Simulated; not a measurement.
Two members of one family (Series [WSX4]), computed with an electronic-structure code in the gas phase; def2 core potentials for W, no spin–orbit coupling. The two geometries come from different levels. HOMO and LUMO are taken over both spins. Levels of anions in sets without diffuse functions are rough. Names give formal oxidation states. A dash marks a value that wasn't run or was left out as unsound. The structures are stationary points that may keep the symmetry of their start. Remarks come from the PBE and PBE0 runs and from stability tests at other levels; not every state was tested. A HOMO above zero means that the electron is unbound at that level and held by the basis, or that self-interaction error raises the level; the energy of removing that electron tells which.

First: [WS(SMe)4]- (doublet, charge -1, r2SCAN-D4/def2-SVP geometry).

```xyz
22

W    -0.600    0.333   -1.184
S    -1.542    0.857   -3.046
S     0.183    2.469   -0.243
C     0.850    1.986    1.386
H     0.074    1.504    2.004
H     1.210    2.895    1.894
H     1.690    1.285    1.258
S     1.778    0.092   -1.419
C     2.284   -1.528   -2.110
H     1.457   -2.254   -2.043
H     3.165   -1.901   -1.562
H     2.559   -1.393   -3.169
S    -0.824   -2.114   -1.022
C     0.104   -2.517    0.496
H     1.152   -2.186    0.419
H     0.073   -3.609    0.640
H    -0.361   -2.024    1.365
S    -2.193    0.138    0.603
C    -2.681    1.750    1.325
H    -1.966    2.537    1.038
H    -2.731    1.659    2.422
H    -3.682    2.020    0.948
```

```
             level  HOMO (eV)  LUMO (eV)  gap (eV)
   PBE-D4/def2-SVP       0.26       1.06      0.79
  PBE-D4/def2-SVPD      -0.09          –         –
r2SCAN-D4/def2-SVP      -0.16       0.99      1.14
  PBE0-D4/def2-SVP      -1.17       1.64      2.80
 PBE0-D4/def2-SVPD      -1.42          –         –
```

Metal–donor distances: 5 × S 2.15 to 2.46 Å. Remarks: HOMO above zero at PBE or PBE0.

Second: [WS(OMe)4]- (doublet, charge -1, PBE-D4/def2-SVP geometry).

```xyz
22

W     0.230   -0.427    0.333
S     1.090   -2.023    1.568
O     1.475    1.117    0.320
C     1.608    2.125    1.278
H     1.946    3.078    0.798
H     2.376    1.854    2.048
H     0.651    2.318    1.815
O    -0.883    0.740    1.489
C    -2.194    0.524    1.916
H    -2.784   -0.059    1.169
H    -2.713    1.499    2.096
H    -2.219   -0.046    2.879
O    -1.515   -1.040   -0.380
C    -1.755   -1.853   -1.491
H    -2.753   -1.619   -1.940
H    -1.767   -2.937   -1.205
H    -0.971   -1.725   -2.275
O     0.848   -0.677   -1.536
C     2.067   -0.290   -2.095
H     2.477    0.626   -1.609
H     1.950   -0.089   -3.190
H     2.838   -1.097   -1.989
```

Question: Estimate the same table for the second.

Answer: 
```csv
level,HOMO (eV),LUMO (eV),gap (eV)
PBE-D4/def2-SVP,1.25,2.54,1.28
PBE-D4/def2-SVPD,0.85,–,–
r2SCAN-D4/def2-SVP,0.80,2.74,1.94
PBE0-D4/def2-SVP,-0.47,3.45,3.92
PBE0-D4/def2-SVPD,-0.77,–,–
```

Metal–donor distances: 1 × S 2.19 Å, 4 × O 1.98 Å. Remarks: HOMO above zero at PBE or PBE0.

Wall time of the runs with 22 atoms in the input: PBE-D4/def2-SVP single point (3 runs), 4 to 9.5 s each; PBE0-D4/def2-SVP single point (3 runs), 7 to 14 s each; PBE-D4/def2-SVPD single point (2 runs), 17 to 21 s each; r2SCAN-D4/def2-SVP single point (2 runs), 18 to 25 s each; PBE0-D4/def2-SVPD single point (2 runs), 32 to 50 s each; PBE-D4/def2-SVP relaxation, 2.5 min; r2SCAN-D4/def2-SVP relaxation, 3.4 min. They ran on 4 threads of Arm Neoverse V1 or Intel Xeon at 2.6 GHz. Launch command: `dft run in.yaml --threads 4 --pin off --events-out ev --progress --plain --max-ram 6963MiB`. Each time covers all that its run computed. The hosts were shared with other jobs. The program was a development build.
